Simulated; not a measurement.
Geometry (Å), basis def2-TZVP:
```xyz
3

Zr    -0.98237    -0.65328    -0.78202
O      0.48185    -0.16299     0.30024
H      0.49326     0.79540     0.52693
```

Output of a run of the program:

```
Functional definition: B3LYP
integrals: 0.02 GiB planned
550 factors; their error is unknown
mean field: 0.22 GiB planned
mean field evaluation 1: about -3336.2115 eV, gradient 4.5e1 eV
mean field evaluation 2: about -3263.7628 eV, gradient 1.3e2 eV
mean field evaluation 4: about -3342.8502 eV, gradient 7.4e0 eV
mean field evaluation 8: about -3343.1625 eV, gradient 1.6e-1 eV
mean field evaluation 16: about -3343.1822 eV, gradient 1.5e-1 eV
mean field evaluation 32: about -3342.8690 eV, gradient 2.6e0 eV
mean field -3343.20445610 eV, -122.8604976563 hartree, gradient 5.2e-6 eV, S^2 3.752398; 5 other end points of the search recorded, 0 dependent functions left out
the calculation of the forces begins
reference -3343.20465809 eV, -122.8605050793 hartree; 12, 9 occupied and 65, 68 virtual orbitals, 550 factors
relax step   1: F+E_penalty+E_count = -3343.26594252 eV  Δ(F+E_penalty+E_count) = +0.000e0 eV  max|allowed force component| = 1.231e0 eV/Å  Δτ_max = 0.0000 Å  (207 SCF iters, accepted)
these checks for a lower state are left out or cut short: starts, cluster_reference, orbital_swaps, neighbouring_geometries, increment
integrals: 0.02 GiB planned
550 factors; their error is unknown
mean field: 0.22 GiB planned
mean field evaluation 64: about -3343.2772 eV, gradient 1.3e-4 eV
mean field -3343.27721210 eV, -122.8631713899 hartree, gradient 5.2e-6 eV, S^2 3.752406; 0 other end points of the search recorded, 0 dependent functions left out
the calculation of the forces begins
reference -3343.27741348 eV, -122.8631787905 hartree; 12, 9 occupied and 65, 68 virtual orbitals, 550 factors
relax step   2: F+E_penalty+E_count = -3343.33943408 eV  Δ(F+E_penalty+E_count) = -7.349e-2 eV  max|allowed force component| = 6.248e-1 eV/Å  Δτ_max = 0.0504 Å  (67 SCF iters, accepted)
these checks for a lower state are left out or cut short: starts, cluster_reference, orbital_swaps, neighbouring_geometries, increment
integrals: 0.02 GiB planned
550 factors; their error is unknown
mean field: 0.22 GiB planned
mean field -3343.30308388 eV, -122.8641221604 hartree, gradient 9.6e-6 eV, S^2 3.752395; 0 other end points of the search recorded, 0 dependent functions left out
the calculation of the forces begins
reference -3343.30328422 eV, -122.8641295226 hartree; 12, 9 occupied and 65, 68 virtual orbitals, 550 factors
relax step   3: F+E_penalty+E_count = -3343.36687610 eV  Δ(F+E_penalty+E_count) = -2.744e-2 eV  max|allowed force component| = 3.574e-1 eV/Å  Δτ_max = 0.0557 Å  (68 SCF iters, accepted)
these checks for a lower state are left out or cut short: starts, cluster_reference, orbital_swaps, neighbouring_geometries, increment
integrals: 0.02 GiB planned
550 factors; their error is unknown
mean field: 0.22 GiB planned
mean field evaluation 96: about -3343.3185 eV, gradient 1.3e-5 eV
mean field -3343.31848518 eV, -122.8646881478 hartree, gradient 8.3e-6 eV, S^2 3.752380; 0 other end points of the search recorded, 0 dependent functions left out
the calculation of the forces begins
reference -3343.31868490 eV, -122.8646954873 hartree; 12, 9 occupied and 65, 68 virtual orbitals, 550 factors
relax step   4: F+E_penalty+E_count = -3343.38368467 eV  Δ(F+E_penalty+E_count) = -1.681e-2 eV  max|allowed force component| = 3.174e-1 eV/Å  Δτ_max = 0.0547 Å  (65 SCF iters, accepted)
these checks for a lower state are left out or cut short: starts, cluster_reference, orbital_swaps, neighbouring_geometries, increment
integrals: 0.02 GiB planned
550 factors; their error is unknown
mean field: 0.22 GiB planned
mean field -3343.33228552 eV, -122.8651953009 hartree, gradient 4.2e-6 eV, S^2 3.752359; 0 other end points of the search recorded, 0 dependent functions left out
the calculation of the forces begins
reference -3343.33248486 eV, -122.8652026265 hartree; 12, 9 occupied and 65, 68 virtual orbitals, 550 factors
relax step   5: F+E_penalty+E_count = -3343.39822201 eV  Δ(F+E_penalty+E_count) = -1.454e-2 eV  max|allowed force component| = 2.424e-1 eV/Å  Δτ_max = 0.0745 Å  (66 SCF iters, accepted)
these checks for a lower state are left out or cut short: starts, cluster_reference, orbital_swaps, neighbouring_geometries, increment
integrals: 0.02 GiB planned
550 factors; their error is unknown
mean field: 0.22 GiB planned
mean field evaluation 128: about -3343.3326 eV, gradient 7.9e-6 eV
mean field -3343.33264159 eV, -122.8652083863 hartree, gradient 7.9e-6 eV, S^2 3.752361; 0 other end points of the search recorded, 0 dependent functions left out
the calculation of the forces begins
reference -3343.33284080 eV, -122.8652157068 hartree; 12, 9 occupied and 65, 68 virtual orbitals, 550 factors
relax step   6: F+E_penalty+E_count = -3343.39886604 eV  Δ(F+E_penalty+E_count) = -6.440e-4 eV  max|allowed force component| = 3.906e-1 eV/Å  Δτ_max = 0.0274 Å  (64 SCF iters, accepted)
these checks for a lower state are left out or cut short: starts, cluster_reference, orbital_swaps, neighbouring_geometries, increment
integrals: 0.02 GiB planned
550 factors; their error is unknown
mean field: 0.22 GiB planned
mean field -3343.33568617 eV, -122.8653202723 hartree, gradient 1.3e-9 eV, S^2 3.752389; 0 other end points of the search recorded, 0 dependent functions left out
the calculation of the forces begins
reference -3343.33588495 eV, -122.8653275775 hartree; 12, 9 occupied and 65, 68 virtual orbitals, 550 factors
relax step   7: F+E_penalty+E_count = -3343.40252137 eV  Δ(F+E_penalty+E_count) = -3.655e-3 eV  max|allowed force component| = 2.439e-2 eV/Å  Δτ_max = 0.0665 Å  (174 SCF iters, accepted)
these checks for a lower state are left out or cut short: starts, cluster_reference, orbital_swaps, neighbouring_geometries, increment
integrals: 0.02 GiB planned
550 factors; their error is unknown
mean field: 0.22 GiB planned
mean field evaluation 160: about -3343.3357 eV, gradient 7.0e-6 eV
mean field -3343.33567834 eV, -122.8653199847 hartree, gradient 7.0e-6 eV, S^2 3.752391; 0 other end points of the search recorded, 0 dependent functions left out
the calculation of the forces begins
reference -3343.33587708 eV, -122.8653272884 hartree; 12, 9 occupied and 65, 68 virtual orbitals, 550 factors
relax step   8: F+E_penalty+E_count = -3343.40254881 eV  Δ(F+E_penalty+E_count) = -2.744e-5 eV  max|allowed force component| = 1.192e-3 eV/Å  Δτ_max = 0.0049 Å  (65 SCF iters, accepted)
these checks for a lower state are left out or cut short: starts, cluster_reference, orbital_swaps, neighbouring_geometries, increment
integrals: 0.02 GiB planned
550 factors; their error is unknown
mean field: 0.22 GiB planned
mean field -3343.33565875 eV, -122.8653192647 hartree, gradient 6.9e-6 eV, S^2 3.752393; 0 other end points of the search recorded, 0 dependent functions left out
the calculation of the forces begins
reference -3343.33585746 eV, -122.8653265674 hartree; 12, 9 occupied and 65, 68 virtual orbitals, 550 factors
relax step   9: F+E_penalty+E_count = -3343.40254755 eV  Δ(F+E_penalty+E_count) = +1.267e-6 eV  max|allowed force component| = 1.173e-2 eV/Å  Δτ_max = 0.0030 Å  (69 SCF iters, rejected (line search))
these checks for a lower state are left out or cut short: starts, cluster_reference, orbital_swaps, neighbouring_geometries, increment
integrals: 0.02 GiB planned
550 factors; their error is unknown
mean field: 0.22 GiB planned
mean field -3343.33567068 eV, -122.8653197033 hartree, gradient 3.5e-6 eV, S^2 3.752392; 0 other end points of the search recorded, 0 dependent functions left out
the calculation of the forces begins
reference -3343.33586941 eV, -122.8653270064 hartree; 12, 9 occupied and 65, 68 virtual orbitals, 550 factors
relax step  10: F+E_penalty+E_count = -3343.40254962 eV  Δ(F+E_penalty+E_count) = -8.050e-7 eV  max|allowed force component| = 1.410e-3 eV/Å  Δτ_max = 0.0015 Å  (57 SCF iters, accepted)
integrals: 0.02 GiB planned
550 factors; their error is unknown
mean field: 0.22 GiB planned
mean field evaluation 192: about -3342.0224 eV, gradient 1.4e1 eV
mean field evaluation 224: about -3343.3213 eV, gradient 2.8e-1 eV
mean field evaluation 256: about -3343.2507 eV, gradient 9.0e-1 eV
mean field -3343.33567068 eV, -122.8653197033 hartree, gradient 3.5e-6 eV, S^2 3.752392; 6 other end points of the search recorded, 0 dependent functions left out
the calculation of the forces begins
reference -3343.33586941 eV, -122.8653270064 hartree; 12, 9 occupied and 65, 68 virtual orbitals, 550 factors
Total energy: -3343.40274835 eV, -122.8677847619 hartree
Atom 0 at    -1.037531    -0.822091    -0.857167 Å, force     0.001410     0.000869     0.001133 eV/Å
Atom 1 at     0.298265     0.039287     0.224850 Å, force    -0.001088    -0.000208    -0.000768 eV/Å
Atom 2 at     0.732003     0.761927     0.677465 Å, force    -0.000322    -0.000661    -0.000364 eV/Å
Dipole moment:    -0.156966     0.012945    -0.101041 e Å
```

Question: Write an input that produces this run.

Answer: Several could match; the one computed here: 
Input:
```yaml
crystal:
  periodic: [false, false, false]
  atoms:
    - {symbol: Zr, position_ang: [-0.98237409, -0.65328125, -0.78202296]}
    - {symbol: O, position_ang: [0.48185229, -0.16299293, 0.30023711]}
    - {symbol: H, position_ang: [0.49325949, 0.79539730, 0.52693370]}
basis:
  gaussian:
    orbitals: def2-TZVP
hamiltonian:
  xc: b3lyp
  dispersion: d3bj
magnetization: {spin_polarized: true, initial_magnetization: 3}
relax: {f_tol: 0.002, max_steps: 150}
```
